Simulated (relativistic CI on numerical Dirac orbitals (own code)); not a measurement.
# Slater and spin-orbit integrals, Hs11+

Calculated at this level of theory: Dirac-Coulomb-Breit CI, separate exchange-only KLI orbitals for each configuration, a model potential for QED, unscaled Slater integrals (own radial code, finite nucleus).

Slater integrals F^k, G^k are unscaled and averaged over j, outside the closed core [Xe] 4f14; ζ comes from projecting the Hamiltonian with its Breit term on Σ l·s of the shell.

- 5d¹⁰5f¹¹6s²6p⁶: F^2(5f,5f) = 134850, F^4(5f,5f) = 90319, F^6(5f,5f) = 67273, ζ(5f) = 10875 cm⁻¹; <r>(5f) = 0.7536, <r^2>(5f) = 0.6549 (bohr units).
- 5d¹⁰5f¹³6s²6p⁴: ζ(5f) = 10163, F^2(6p,6p) = 92457, F^2(5f,6p) = 83930, G^2(5f,6p) = 43328, G^4(5f,6p) = 34522, ζ(6p) = 207170 cm⁻¹; <r>(5f) = 0.7663, <r^2>(5f) = 0.6783, <r>(6p) = 1.159, <r^2>(6p) = 1.499 (bohr units).
- 5d¹⁰5f¹²6s²6p⁵: F^2(5f,5f) = 133660, F^4(5f,5f) = 89442, F^6(5f,5f) = 66581, ζ(5f) = 10518, F^2(5f,6p) = 84334, G^2(5f,6p) = 43048, G^4(5f,6p) = 34406, ζ(6p) = 210780 cm⁻¹; <r>(5f) = 0.7599, <r^2>(5f) = 0.6665, <r>(6p) = 1.153, <r^2>(6p) = 1.481 (bohr units).

Averages of the first 10 configurations, taken without configuration mixing, which lowers the lowest level and can move excited configurations by several eV; other configurations of the list can lie among them:

```csv
Configuration,Parity,States,Average energy above the lowest level (eV)
5d¹⁰5f¹¹6s²6p⁶,odd,364,39.9
5d¹⁰5f¹³6s²6p⁴,odd,210,29.0
5d¹⁰5f¹²6s²6p⁵,odd,546,33.3
5d¹⁰5f¹³6s6p⁵,even,168,93.1
5d¹⁰5f¹³6p⁶,odd,14,161.4
5d¹⁰5f¹²6s6p⁶,even,182,99.7
5d¹⁰5f¹²6s²6p⁴7s,even,2730,115.7
5d¹⁰5f¹⁰6s²6p⁶6d,even,10010,113.2
5d¹⁰5f¹¹6s6p⁶6d,odd,7280,171.0
5d¹⁰5f¹²6s6p⁵7s,odd,2184,181.6
```

The run behind this took 2.1 s on one thread (processor not recorded).
